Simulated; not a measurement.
Seven cases of atomisation energy with Al to Br (electronic energies, kcal/mol); geometries: B3LYP-D3(BJ)/def2-TZVP. The cases were drawn at random from those of this class that have a high level and all functionals, leaving out states under which another spin lies or may lie. Left out are anions, K, Ca, elements past Kr, ionisation of Li, Na and Mg, pi-pi* triplets of linear molecules and other triplets made from a closed-shell parent. Runs that doubt their state, and full CI more than 15 mEh from coupled cluster, are set aside; a case stays where another high level and all functionals remain. AFQMC serves as high level only in triple zeta or larger, with a steady walk, a bar under 0.8 kcal/mol and agreement with other high levels or trials where they ran; where none ran, an unstable determinant or (outside 3d species) a high T1 diagnostic also bars it, so strongly correlated cases are thinned. No case was kept or dropped by the size of a functional's miss. High levels with a bar over 0.5 kcal/mol are left out too, and the seventh case lies inside the range of the six. Affinities count positive where energy is released, gaps as the second state minus the first. B3LYP is by the program in def2-TZVPD. High levels: P = CCSD(T)/CBS(cc-pV(Q+d)Z,cc-pV(5+d)Z) + [CCSDT(Q) - CCSD(T)]/cc-pV(T+d)Z + core + X2C; Q = CCSD(T)/CBS(cc-pV(T+d)Z,cc-pV(Q+d)Z) + [CCSDT(Q) - CCSD(T)]/cc-pV(D+d)Z + core + X2C; R = CCSD(T)/CBS(cc-pVQZ,cc-pV5Z) + [CCSDT(Q) - CCSD(T)]/cc-pVTZ + [CCSDTQ - CCSDT(Q)]/cc-pVDZ; S = CCSD(T)/CBS(cc-pVTZ,cc-pVQZ) + [CCSDT(Q) - CCSD(T)]/cc-pVDZ. UHF or UKS for unpaired electrons; spin-orbit terms are left out. Cores are frozen in correlated methods (noble-gas shells, and filled d and f shells in the p block). Rows without X2C or -DK are non-relativistic. CBS(X,Y): correlation extrapolated as X^-3, Hartree-Fock from the larger set (Q,5: extrapolated as (X+1)exp(-9√X)). A bracket is a step between two methods taken in the basis named. Functionals run without relativity, which enters their misses. 'core' is core correlation in cc-pwCVTZ (1s frozen past Ne), 'X2C' scalar relativity in cc-pVTZ-DK, both at CCSD(T). For partners of very few electrons the exact lower level stands in for a higher one. The UHF reference of H4BOSi ([O]B[SiH3], doublet) is spin-contaminated (<S^2> up to 0.04 over the pure value in the sets run).

| case | B3LYP | level | high level |
|---|---|---|---|
| GaAsH4 (SMILES [GaH2][AsH2]) | 317.2 | R | 317.7 |
| CH4BS (SMILES CB[S], doublet) | 592.3 | Q | 592.8 |
| AlOH5 (SMILES O.[AlH3]) | 459.5 | P | 466.0 |
| CH5BS (SMILES BSC) | 666.7 | Q | 670.7 |
| H4BSiO (SMILES [O]B[SiH3], doublet) | 545.2 | Q | 543.9 |
| BGeH3F (SMILES F[BH][GeH2], doublet) | 438.2 | S | 438.4 |
| GaOH3 (SMILES [GaH2][OH]) | 326.3 | R | withheld |

Question: Fit a straight line from B3LYP to the high level over the first six rows by least squares, predict the seventh, and compare with the calculation.

Answer: Means: B3LYP 503.18, high level 504.92. Sxx = 77165.7, Sxy = 77419.8, slope 1.0033, intercept +0.07 kcal/mol; residual standard deviation 3.2 kcal/mol. Seventh row: 1.0033·(326.3) +0.07 = 327.4 kcal/mol. The calculation gave 335.1 kcal/mol: the line differs from it by -7.7, B3LYP itself by -8.8.
